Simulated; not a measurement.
Nudged elastic band run: AlH7OSi3

The input (input.yaml):

```yaml
crystal:
  periodic: [false, false, false]
  atoms:
    - { symbol: O, position_ang: [-2.226475, 1.374414, 1.56943] }
    - { symbol: Si, position_ang: [-0.56769, 0.867465, 1.428474] }
    - { symbol: Si, position_ang: [-0.08065, -1.348714, 1.499165] }
    - { symbol: Al, position_ang: [0.464672, -0.121076, -0.337987] }
    - { symbol: Si, position_ang: [1.088538, -0.179857, -2.549106] }
    - { symbol: H, position_ang: [-2.173388, 2.365999, 1.33627] }
    - { symbol: H, position_ang: [0.257211, 1.635088, 2.356774] }
    - { symbol: H, position_ang: [-1.172277, -2.299456, 1.448389] }
    - { symbol: H, position_ang: [0.815318, -1.766878, 2.557419] }
    - { symbol: H, position_ang: [1.686351, 1.053516, -3.008879] }
    - { symbol: H, position_ang: [-0.053615, -0.411609, -3.405939] }
    - { symbol: H, position_ang: [2.038904, -1.224094, -2.859911] }
basis:
  gaussian: { orbitals: STO-3G }
hamiltonian:
  xc: r2scanh
  dispersion: d4
neb:
  order_check: false
  images: 9
  f_tol: 0.05
  max_iterations: 15
  final_atoms:
    - { symbol: O, position_ang: [-2.33638625, 0.90760306, 0.58252774] }
    - { symbol: Si, position_ang: [-0.84983811, 0.94157443, 1.42037421] }
    - { symbol: Si, position_ang: [-0.39855967, -1.14327816, 1.8566358] }
    - { symbol: Al, position_ang: [1.05301879, 0.09728661, 0.31619069] }
    - { symbol: Si, position_ang: [0.85479306, 0.20936278, -1.97069599] }
    - { symbol: H, position_ang: [-2.32888742, 1.72416989, -0.02461744] }
    - { symbol: H, position_ang: [2.414367, 0.24941743, 0.9322196] }
    - { symbol: H, position_ang: [-1.18986242, -2.32135496, 1.56186814] }
    - { symbol: H, position_ang: [0.43463251, -1.43746171, 3.00095548] }
    - { symbol: H, position_ang: [1.34967526, 1.44812922, -2.53006005] }
    - { symbol: H, position_ang: [-0.50602984, 0.10454546, -2.45028572] }
    - { symbol: H, position_ang: [1.57997609, -0.83519605, -2.66101346] }
  initial_path:
    images:
      - { positions_ang: [[-2.226475, 1.374414, 1.56943], [-0.56769, 0.867465, 1.428474], [-0.08065, -1.348714, 1.499165], [0.464672, -0.121076, -0.337987], [1.088538, -0.179857, -2.549106], [-2.173388, 2.365999, 1.33627], [0.257211, 1.635088, 2.356774], [-1.172277, -2.299456, 1.448389], [0.815318, -1.766878, 2.557419], [1.686351, 1.053516, -3.008879], [-0.053615, -0.411609, -3.405939], [2.038904, -1.224094, -2.859911]] }
      - { positions_ang: [[-2.22774138, 1.32641201, 1.53703327], [-0.58168048, 0.86162973, 1.48870014], [-0.12072494, -1.34419609, 1.54720573], [0.49643637, -0.110278, -0.2937134], [1.07825741, -0.14738379, -2.52762743], [-2.19148534, 2.30244603, 1.24769699], [0.41902292, 1.53686299, 2.11897787], [-1.22136702, -2.26286125, 1.46311419], [0.80668706, -1.75620375, 2.60132942], [1.6675907, 1.10428178, -2.95580938], [-0.08535346, -0.37654098, -3.35831961], [2.03725717, -1.18937068, -2.83448878]] }
      - { positions_ang: [[-2.22900776, 1.27841001, 1.50463653], [-0.59567096, 0.85579447, 1.54892628], [-0.16079989, -1.33967818, 1.59524645], [0.52820073, -0.09948001, -0.24943979], [1.06797682, -0.11491058, -2.50614887], [-2.20958268, 2.23889306, 1.15912398], [0.58083485, 1.43863798, 1.88118174], [-1.27045704, -2.2262665, 1.47783939], [0.79805612, -1.74552951, 2.64523983], [1.6488304, 1.15504756, -2.90273976], [-0.11709192, -0.34147296, -3.31070022], [2.03561034, -1.15464736, -2.80906656]] }
      - { positions_ang: [[-2.23027414, 1.23040802, 1.4722398], [-0.60966144, 0.8499592, 1.60915242], [-0.20087483, -1.33516026, 1.64328718], [0.5599651, -0.08868201, -0.20516619], [1.05769623, -0.08243737, -2.4846703], [-2.22768002, 2.17534009, 1.07055097], [0.74264677, 1.34041297, 1.64338561], [-1.31954706, -2.18967175, 1.49256458], [0.78942518, -1.73485526, 2.68915025], [1.6300701, 1.20581335, -2.84967014], [-0.14883039, -0.30640493, -3.26308084], [2.0339635, -1.11992404, -2.78364434]] }
      - { positions_ang: [[-2.23154052, 1.18240603, 1.43984306], [-0.62365192, 0.84412394, 1.66937856], [-0.24094978, -1.33064235, 1.69132791], [0.59172947, -0.07788402, -0.16089258], [1.04741564, -0.04996416, -2.46319173], [-2.24577736, 2.11178712, 0.98197796], [0.90445869, 1.24218796, 1.40558948], [-1.36863708, -2.153077, 1.50728977], [0.78079424, -1.72418102, 2.73306066], [1.6113098, 1.25657913, -2.79660052], [-0.18056885, -0.27133691, -3.21546145], [2.03231667, -1.08520072, -2.75822212]] }
      - { positions_ang: [[-2.2328069, 1.13440404, 1.40744633], [-0.6376424, 0.83828867, 1.7296047], [-0.28102472, -1.32612444, 1.73936863], [0.62349383, -0.06708602, -0.11661898], [1.03713505, -0.01749095, -2.44171317], [-2.2638747, 2.04823415, 0.89340495], [1.06627062, 1.14396295, 1.16779335], [-1.4177271, -2.11648225, 1.52201496], [0.7721633, -1.71350677, 2.77697108], [1.5925495, 1.30734491, -2.74353091], [-0.21230731, -0.23626889, -3.16784206], [2.03066984, -1.0504774, -2.7327999]] }
      - { positions_ang: [[-2.25352277, 1.08904384, 1.24246261], [-0.68008154, 0.85894582, 1.6677586], [-0.30453171, -1.28955518, 1.76282207], [0.70939882, -0.0342115, -0.03005705], [1.00066666, 0.0278798, -2.34750973], [-2.27687724, 1.9834213, 0.70980047], [1.33588989, 0.96505385, 1.1206786], [-1.37215417, -2.15745679, 1.5299856], [0.70465714, -1.65829776, 2.82176796], [1.54397465, 1.33550177, -2.70083673], [-0.27105182, -0.16810602, -3.02433079], [1.94053109, -1.00742113, -2.71844261]] }
      - { positions_ang: [[-2.27423864, 1.04368365, 1.07747889], [-0.72252069, 0.87960297, 1.6059125], [-0.3280387, -1.25298593, 1.7862755], [0.79530382, -0.00133697, 0.05650489], [0.96419826, 0.07325054, -2.2533063], [-2.28987979, 1.91860845, 0.526196], [1.60550917, 0.78614474, 1.07356385], [-1.32658123, -2.19843133, 1.53795624], [0.63715098, -1.60308875, 2.86656484], [1.4953998, 1.36365864, -2.65814256], [-0.32979632, -0.09994315, -2.88081952], [1.85039234, -0.96436486, -2.70408532]] }
      - { positions_ang: [[-2.29495451, 0.99832345, 0.91249518], [-0.76495983, 0.90026013, 1.5440664], [-0.35154569, -1.21641667, 1.80972893], [0.88120881, 0.03153756, 0.14306682], [0.92772986, 0.11862129, -2.15910286], [-2.30288233, 1.8537956, 0.34259152], [1.87512845, 0.60723564, 1.0264491], [-1.28100829, -2.23940588, 1.54592687], [0.56964482, -1.54787974, 2.91136172], [1.44682495, 1.3918155, -2.61544839], [-0.38854083, -0.03178028, -2.73730825], [1.76025359, -0.92130859, -2.68972803]] }
      - { positions_ang: [[-2.31567038, 0.95296326, 0.74751146], [-0.80739897, 0.92091728, 1.48222031], [-0.37505268, -1.17984742, 1.83318236], [0.9671138, 0.06441208, 0.22962876], [0.89126146, 0.16399203, -2.06489943], [-2.31588487, 1.78898274, 0.15898704], [2.14474772, 0.42832654, 0.97933435], [-1.23543536, -2.28038042, 1.55389751], [0.50213867, -1.49267072, 2.9561586], [1.3982501, 1.41997236, -2.57275422], [-0.44728534, 0.03638259, -2.59379699], [1.67011484, -0.87825232, -2.67537075]] }
      - { positions_ang: [[-2.33638625, 0.90760306, 0.58252774], [-0.84983811, 0.94157443, 1.42037421], [-0.39855967, -1.14327816, 1.8566358], [1.05301879, 0.09728661, 0.31619069], [0.85479306, 0.20936278, -1.97069599], [-2.32888742, 1.72416989, -0.02461744], [2.414367, 0.24941743, 0.9322196], [-1.18986242, -2.32135496, 1.56186814], [0.43463251, -1.43746171, 3.00095548], [1.34967526, 1.44812922, -2.53006005], [-0.50602984, 0.10454546, -2.45028572], [1.57997609, -0.83519605, -2.66101346]] }
```

Command:

```bash
$ dft run input.yaml --threads 1 --pin off --max-ram 2048MiB --backend cpu --events-out ev --progress --plain --runs-dir out
```

Output, in part (warnings, iteration lines):

```
NEB end point (image 0): max|allowed force component| = 1.504e-2 eV/Å (the criterion of neb.relax_end_points is 1.000e-2)
NEB end point (image 10): max|allowed force component| = 1.838e-2 eV/Å (the criterion of neb.relax_end_points is 1.000e-2)
NEB iter   1: max|band force component| = 4.963e0 eV/Å  barrier→ = 4.0937 eV  barrier← = 4.3995 eV  Δτ_max = 0.2000 Å  (320 SCF iters)
NEB iter   2: max|band force component| = 2.950e0 eV/Å  barrier→ = 1.9837 eV  barrier← = 2.2895 eV  Δτ_max = 0.2000 Å  (254 SCF iters)
NEB iter   3: max|band force component| = 2.611e0 eV/Å  barrier→ = 1.8013 eV  barrier← = 2.1070 eV  Δτ_max = 0.2000 Å  (251 SCF iters)
NEB iter   4: max|band force component| = 1.545e0 eV/Å  barrier→ = 1.5149 eV  barrier← = 1.8206 eV  Δτ_max = 0.1997 Å  (250 SCF iters)
NEB iter   5: max|band force component| = 1.961e0 eV/Å  barrier→ = 1.4032 eV  barrier← = 1.7089 eV  Δτ_max = 0.1017 Å  (256 SCF iters)
NEB iter   6: max|band force component| = 1.933e0 eV/Å  barrier→ = 1.5352 eV  barrier← = 1.8409 eV  Δτ_max = 0.0507 Å  (231 SCF iters)
NEB iter   7: max|band force component| = 1.469e0 eV/Å  barrier→ = 1.4894 eV  barrier← = 1.7951 eV  Δτ_max = 0.0506 Å  (226 SCF iters)
NEB iter   8: max|band force component| = 6.641e-1 eV/Å  barrier→ = 1.4416 eV  barrier← = 1.7474 eV  Δτ_max = 0.1006 Å  (230 SCF iters)
NEB iter   9: max|band force component| = 5.744e-1 eV/Å  barrier→ = 1.3825 eV  barrier← = 1.6883 eV  Δτ_max = 0.2000 Å  (227 SCF iters)
NEB iter  10: max|band force component| = 2.464e0 eV/Å  barrier→ = 1.2578 eV  barrier← = 1.5636 eV  Δτ_max = 0.1032 Å  (252 SCF iters)
NEB iter  11: max|band force component| = 6.969e-1 eV/Å  barrier→ = 1.1060 eV  barrier← = 1.4117 eV  Δτ_max = 0.2000 Å  (226 SCF iters)
NEB iter  12: max|band force component| = 1.111e0 eV/Å  barrier→ = 1.0031 eV  barrier← = 1.3089 eV  Δτ_max = 0.1006 Å  (250 SCF iters)
NEB iter  13: max|band force component| = 7.649e-1 eV/Å  barrier→ = 0.8937 eV  barrier← = 1.1995 eV  Δτ_max = 0.0998 Å  (231 SCF iters)
NEB iter  14: max|band force component| = 1.230e0 eV/Å  barrier→ = 0.8235 eV  barrier← = 1.1292 eV  Δτ_max = 0.0501 Å  (221 SCF iters)
NEB iter  15: max|band force component| = 6.174e-1 eV/Å  barrier→ = 0.8028 eV  barrier← = 1.1085 eV  Δτ_max = 0.1012 Å  (229 SCF iters)
Error: NEB band did not converge after 15 iterations: max|band force component| = 6.17e-1 eV/Å (threshold 5.0e-2); raise `neb.max_iterations` in a new run, which can start from the last band evaluated (`neb.initial_path`, with `crystal.atoms` and `neb.final_atoms` set to its first and last images), …
```

It did not converge within its limit. The band didn't meet its force threshold, so its energies are provisional: the largest band force was still 0.62 eV/Å, and over the last iterations the top moved between 0.80 and 0.89 eV. Inner images lie below an end point, which means an intermediate or an end that isn't the lowest structure nearby. The orbitals stay closed-shell, which can raise the energy where a bond breaks towards radicals; this wasn't checked here. Limits of this set-up: minimal basis.

Final band (atoms are numbered from 1 in the order of the input):

| image | path coordinate (Å) | energy (kcal/mol) | Si2–H7 (Å) | Al4–H7 (Å) |
| --- | --- | --- | --- | --- |
| 0 | 0.00 | 0.0 | 1.46 | 3.22 |
| 1 | 0.95 | 1.1 | 1.45 | 3.12 |
| 2 | 1.90 | 18.5 | 1.46 | 2.47 |
| 3 | 2.86 | 14.7 | 1.70 | 1.75 |
| 4 | 3.82 | -6.3 | 2.76 | 1.50 |
| 5 | 4.82 | -12.7 | 3.52 | 1.49 |
| 6 | 5.87 | -15.9 | 4.26 | 1.50 |
| 7 | 6.98 | -13.0 | 3.95 | 1.50 |
| 8 | 8.09 | -3.0 | 3.21 | 1.50 |
| 9 | 9.20 | -6.3 | 3.28 | 1.50 |
| 10 | 10.31 | -7.1 | 3.37 | 1.50 |

Time of the run: 14 min on 1 thread of Intel(R) Xeon(R) Platinum 8259CL CPU @ 2.50GHz (Skylake/Cascade Lake) (shared host), peak memory 0.18 GiB.
